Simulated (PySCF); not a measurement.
**Broadened absorption spectrum of Al(py)F3**

Compound: Al(py)F3, C5H5AlF3N.
Bonds: Al1–N2, Al1–F13, Al1–F14, Al1–F15, N2–C3, N2–C7, C3–C4, C4–C5, C5–C6, C6–C7. Hydrogens: H8 on C3; H9 on C4; H10 on C5; H11 on C6; H12 on C7.

Theory: TDDFT B3LYP/def2-SVPD, vertical, gas phase, core orbitals frozen in the response in PySCF. One conformer (not necessarily the lowest) at the PBE0-D3(BJ)/def2-SVP geometry, without solvent, vibrations or thermal averaging.

Computed states:

```csv
state,E (eV),f
S1,5.46,0.060
S2,6.06,0.0043
S3,6.28,0.0001
S4,6.42,0.0004
S5,6.73,0.0021
S6,6.74,0.072
S7,6.80,0.0000
S8,7.08,0.0015
S9,7.10,0.0032
S10,7.15,0.0006
S11,7.24,0.0024
S12,7.29,0.200
S13,7.38,0.583
S14,7.45,0.0013
S15,7.54,0.0081
```

Broadening: Gaussians 0.3 eV wide at half height, area fixed by f = 4.319×10⁻⁹ ∫ε dν̃. The width is an assumption, not a result. The curve ends short of the highest state used, and states not computed would add to its high-energy end.

(1) Give the broadened spectrum and its maxima.

(2) On this curve, what absorbance would a 10⁻⁵ mol/L sample give at 222 nm over a 1 cm path?

(3) Coming from long wavelengths, where does ε first pass 100 L mol⁻¹ cm⁻¹?

Answers

(1) 
(λ (nm), ε (L mol⁻¹ cm⁻¹)): (178.8, 2887), (180.0, 3771), (181.3, 5123), (182.5, 6187), (183.7, 6663), (185.0, 6328), (186.2, 5358), (187.5, 3955), (188.7, 2682), (190.0, 1578), (191.2, 885), (192.5, 442), (193.7, 232), (195.0, 134), (196.2, 113), (197.5, 132), (198.7, 175), (200.0, 239), (201.2, 301), (202.5, 359), (203.7, 389), (204.9, 392), (206.2, 363), (207.4, 314), (208.7, 250), (209.9, 195), (211.2, 156), (212.4, 152), (213.7, 204), (214.9, 325), (216.2, 567), (217.4, 919), (218.7, 1457), (219.9, 2093), (221.2, 2893), (222.4, 3666), (223.6, 4384), (224.9, 4995), (226.1, 5325), (227.4, 5378), (228.6, 5147), (229.9, 4643), (231.1, 4018), (232.4, 3261), (233.6, 2568), (234.9, 1888), (236.1, 1361), (237.4, 912), (238.6, 605), (239.9, 372), (241.1, 229), (242.3, 136), (243.6, 74), (244.8, 41), (246.1, 21), (247.3, 11)

Maxima: 227 nm (5.46 eV), ε about 5400, made up of S1 (100%); 204 nm (6.07 eV), ε about 390, made up of S2 (99%); 184 nm (6.74 eV), ε about 6700, made up of S6 (97%) (ε in L mol⁻¹ cm⁻¹; maxima over ε = 5, shares over 10%).

(2) 222 nm is 5.585 eV, where ε is about 3400 L mol⁻¹ cm⁻¹, so A = ε c l ≈ 0.034 (Beer–Lambert, with the gas-phase spectrum and the assumed width).

(3) At about 243 nm (5.10 eV), 0.36 eV below S1.

Cost: the TDDFT B3LYP/def2-SVPD run behind this (15 atoms in its input) took 82 s of wall time on one thread of Arm Neoverse V1, with a peak memory of 1 GiB. The host was shared with other jobs, which can slow a run.
